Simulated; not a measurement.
Isolated molecules relaxed with PBE0-D4/def2-TZVP; ΔE leaves out vibrations. CCSD(T)/CBS is the MP2 limit (def2-TZVPP, def2-QZVPP) plus CCSD(T) − MP2 in def2-TZVPP, frozen cores. This one scheme is used for every species. Functionals use def2-TZVPP. One conformer a species, not always the lowest.

`CB[SiH]([SiH3])Cl` + `N[SiH](O)F` → `CBO[SiH](N)F` + `[SiH3][SiH2]Cl`  (cleavage of the B–Si bond)

```tsv
level	ΔE (kJ/mol)	difference from CCSD(T)/CBS
ωB97X-V	-148.0	-1.1
ωB97M-V	-150.8	-3.9
B2PLYP	-154.7	-7.8
PBE	-135.9	11.0
r2SCAN	-144.7	2.2
PBE0	-140.8	6.1
MP2/def2-TZVPP	-151.5	-4.6
SCS-MP2/def2-TZVPP	-155.4	-8.5
SCS-MP2/def2-QZVPP	-154.8	-7.9
MP2/CBS(def2)	-149.2	-2.3
CCSD(T)/CBS	-146.9	0
```

Largest T1 diagnostic among the species: 0.012.

The D4 term adds +4.9 kJ/mol with B3LYP and +2.8 kJ/mol with PBE0; it sums over pairs of atoms, weighted by their polarisabilities, and B3LYP, whose exchange is more repulsive, gets the larger term. From PBE to PBE0 (25 % exact exchange), in def2-TZVPP and without D4, ΔE moves by −4.8 kJ/mol.

B3LYP here is the variant with VWN-RPA as its local correlation; programs differ in this.

CCSD(T)/CBS has its own doubt, a few kJ/mol and more with outer-core shells, so smaller differences from it don't rank the levels.

Wall times of runs on species here (8 to 13 atoms): PBE0-D4/def2-TZVPP single point (4 runs), 2.2 to 4.8 s each on 2 to 4 threads, plus one NVIDIA H100 GPU for one of the runs; PBE0-D4/def2-TZVP vibrational analysis (2 runs), 69 to 80 s each on 2 threads. They ran on AMD EPYC 7R13 or Arm Neoverse V1 (where recorded). Some hosts and some GPUs were shared, so the times are rough. The program was a development build.
